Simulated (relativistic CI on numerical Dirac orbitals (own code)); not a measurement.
## Electric-dipole lines of Lv46+

Method of calculation: Dirac-Coulomb-Breit CI, KLI orbitals optimised for each configuration, model QED (radiative potential, 1s self-energy scaled to tabulated hydrogen-like ionisation energies up to Z = 110 and extrapolated), unscaled Slater integrals (own radial code, finite nucleus).

Configuration list (outside the closed core [Kr] 4d10 4f14): 5s²5p⁶5d², 5s²5p⁶5d5f, 5s²5p⁵5d³, 5s²5p⁶5d5g, 5s²5p⁶5d6s, 5s²5p⁵5d²5f, 5s5p⁶5d³, 5s²5p⁶5f6s, 5s²5p⁵5d²5g, 5s²5p⁶5d6p, 5s5p⁶5d²5f, 5s²5p⁶5f5g, 5s²5p⁶5d6d, 5s²5p⁵5d²6s, 5s5p⁶5d²5g, 5s²5p⁶5d6f, 5s²5p⁵5d²6p, 5s²5p⁶5d7s, 5s²5p⁶5d6g, 5s²5p⁶5d7p, 5s5p⁶5d5f6s, 5s²5p⁶5f², 5s²5p⁵5f³, 5s²5p⁶5g², 5s²5p⁵5f5g², 5s²5p⁶6s², 5s²5p⁵5f6s², 5p⁶5d⁴, 5p⁵5d⁵, 5p⁵5d⁴5f, 5s²5p⁶5g6s, 5s²5p⁵5f5g6s. Double excitations out of closed p, d and f shells are left out; levels of such configurations are missing from the list, as are those of other unlisted configurations, and high levels can miss mixing partners. These lack a partner that the ground configuration has and come out too high: 5s²5p⁵5d²5g, 5s5p⁶5d²5f, 5s²5p⁵5d²6s, 5s5p⁶5d²5g, 5s²5p⁵5d²6p.

| λ vac (Å) | Lower | Upper | A (s⁻¹) | gf | Branching (%) |
| --- | --- | --- | --- | --- | --- |
| 21.915 | 5s²5p⁶5d² ³F2 [1] | 5s²5p⁵5d²6s ³G°3 [346] | 7.26e+12 | 3.66e+00 | 99.9 |
| 23.238 | 5s²5p⁶5d² ³F2 [1] | 5s²5p⁵5d³ ³D°1 [256] | 1.53e+13 | 3.71e+00 | 69.7 |
| 23.529 | 5s²5p⁶5d² ³F3 [3] | 5s²5p⁵5d³ ³D°2 [385] | 1.08e+13 | 4.48e+00 | 89.0 |
| 23.908 | 5s²5p⁶5d² ³F2 [1] | 5s²5p⁵5d³ ³F°2 [196] | 1.00e+13 | 4.30e+00 | 99.9 |
| 41.138 | 5s²5p⁶5d² ³F2 [1] | 5s²5p⁵5d³ ³F°3 [63] | 2.26e+12 | 4.02e+00 | 97.4 |
| 41.240 | 5s²5p⁶5d² ³F2 [1] | 5s²5p⁶5d5f ³G°3 [62] | 3.36e+12 | 5.99e+00 | 90.1 |
| 41.876 | 5s²5p⁶5d² ³F3 [3] | 5s²5p⁶5d5f ³F°3 [88] | 2.44e+12 | 4.49e+00 | 44.9 |
| 41.895 | 5s²5p⁶5d² ³F3 [3] | 5s²5p⁶5d5f ³G°4 [87] | 3.47e+12 | 8.22e+00 | 67.4 |
| 42.133 | 5s²5p⁶5d² ³P2 [4] | 5s²5p⁶5d5f ³D°2 [89] | 3.29e+12 | 4.38e+00 | 63.1 |
| 42.182 | 5s²5p⁵5d³ ³H°6 [23] | 5s²5p⁵5d²5f ³I7 [235] | 3.93e+12 | 1.57e+01 | 92.6 |
| 42.214 | 5s²5p⁶5d² ¹G4 [6] | 5s²5p⁶5d5f ¹H°5 [91] | 4.94e+12 | 1.45e+01 | 98.8 |
| 42.362 | 5s²5p⁵5d³ ³F°3 [13] | 5s²5p⁵5d²5f ³G4 [137] | 3.74e+12 | 9.06e+00 | 95.1 |
| 42.379 | 5s²5p⁶5d² ³P2 [4] | 5s²5p⁶5d5f ³F°3 [88] | 2.87e+12 | 5.41e+00 | 52.8 |
| 43.080 | 5s²5p⁶5d² ³F2 [1] | 5s²5p⁶5d5f ³F°2 [50] | 3.26e+12 | 4.53e+00 | 99.8 |
| 47.217 | 5s²5p⁶5d² ³F4 [7] | 5s²5p⁵5d³ ³F°4 [97] | 3.98e+12 | 1.20e+01 | 99.6 |
| 47.218 | 5s²5p⁶5d² ¹D2 [8] | 5s²5p⁶5d5f ¹F°3 [100] | 3.53e+12 | 8.26e+00 | 87.0 |
| 47.323 | 5s²5p⁶5d² ³F4 [7] | 5s²5p⁶5d5f ³G°5 [96] | 3.42e+12 | 1.26e+01 | 96.3 |
| 47.547 | 5s²5p⁶5d² ¹G4 [6] | 5s²5p⁵5d³ ¹F°3 [77] | 2.39e+12 | 5.66e+00 | 72.8 |
| 47.754 | 5s²5p⁶5d² ³F4 [7] | 5s²5p⁵5d³ ³D°3 [95] | 2.68e+12 | 6.42e+00 | 91.5 |
| 48.327 | 5s²5p⁶5d² ¹G4 [6] | 5s²5p⁵5d³ ¹G°4 [74] | 2.40e+12 | 7.57e+00 | 78.9 |

Terms are leading LS components. Brackets give the number of a level in order of energy, since labels repeat. The list gives strong lines, with weight on those to low levels, without lines whose two gauges differ by over a factor of 2.5, among the lowest 400 of 6094 levels, so that lines to higher ones, which can be the strongest, are missing. Levels whose partners in the same complex of configurations lie outside the list can be far off, and so can their lines. Rates are taken at the computed energies, electric ones in the length gauge.

At this charge energies of transitions that change n are usually good to better than 1 %, and those within a shell (Δn = 0) to a few per cent.

LS names give the leading component of a level, which can be under half, so a name can repeat, a term be missing and a line seem to break the LS rules.

Run time: the run behind this took 15 s on one thread of Intel Xeon Platinum 8488C (Sapphire Rapids). The host was shared with other jobs.
